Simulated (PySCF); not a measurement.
Compound: Au(NCMe)(SiH3), C2H6AuNSi (singlet state).
Geometry (PBE0-D3(BJ)/def2-SVP, Å), atoms numbered from 1 in this order:
```
atom  x, y, z in Å
Au1   -0.0193    0.0129   -1.3294
N2     0.0045   -0.0066    0.8360
C3     0.0233   -0.0169    1.9892
C4     0.0439   -0.0319    3.4369
H5     0.2646    0.9751    3.8186
H6     0.8168   -0.7282    3.7924
H7    -0.9343   -0.3552    3.8206
Si8   -0.0443    0.0337   -3.6553
H9     1.2958    0.3606   -4.2507
H10   -1.0038    1.0454   -4.2149
H11   -0.4472   -1.2890   -4.2435
```

Mulliken charges (e) from the PBE0/pcSseg-1 (def2-TZVP on Au) density (PySCF), one withheld:

```json
{"atom": "Au1", "bonded to": "N2 Si8", "charge": "-0.0037"}
{"atom": "N2", "bonded to": "Au1 C3", "charge": "?"}
{"atom": "C3", "bonded to": "N2 C4", "charge": "+0.2040"}
{"atom": "C4", "bonded to": "C3 H5 H6 H7", "charge": "-0.2157"}
{"atom": "H5", "bonded to": "C4", "charge": "+0.1870"}
{"atom": "H6", "bonded to": "C4", "charge": "+0.1870"}
{"atom": "H7", "bonded to": "C4", "charge": "+0.1870"}
{"atom": "Si8", "bonded to": "Au1 H9 H10 H11", "charge": "+0.1749"}
{"atom": "H9", "bonded to": "Si8", "charge": "-0.0965"}
{"atom": "H10", "bonded to": "Si8", "charge": "-0.0965"}
{"atom": "H11", "bonded to": "Si8", "charge": "-0.0965"}
```

(1) What is the charge on N2?

(2) Add each hydrogen's charge to the atom that carries it.

(3) Across which bond do the charges differ most?

(4) Take the bonds between elements whose Pauling electronegativities differ by more than 0.25. In how many does the more electronegative atom carry the lower charge?

(5) How much positive and how much negative charge does this set hold in all?

Results:

(1) The charges add up to the total charge, 0. The others sum to +0.4310, which leaves -0.4310 e for N2 (nitrogen bonded to Au and C).

(2) C4 +0.3453, Si8 -0.1146. Atoms without hydrogen keep their charges.

(3) C3–N2: +0.2040 on C3 against -0.4310 on N2, a difference of 0.6350 e. The lower charge is on the more electronegative element of the two (Pauling values: N 3.04, C 2.55).

(4) In 9 of 9.

(5) +0.9399 e on 5 atoms and -0.9399 e on 6.

The Mulliken scheme counts on each atom the diagonal of the density matrix times the overlap matrix over that atom's basis functions. Isolated species at its PBE0-D3(BJ)/def2-SVP geometry, gas phase. Atoms past krypton carry effective core potentials; spin–orbit coupling is left out.

Time and hardware: the PBE0/pcSseg-1 Au:def2-TZVP NMR shielding run behind this (11 atoms in its input) needed 14 s of wall time on one thread (processor not recorded).
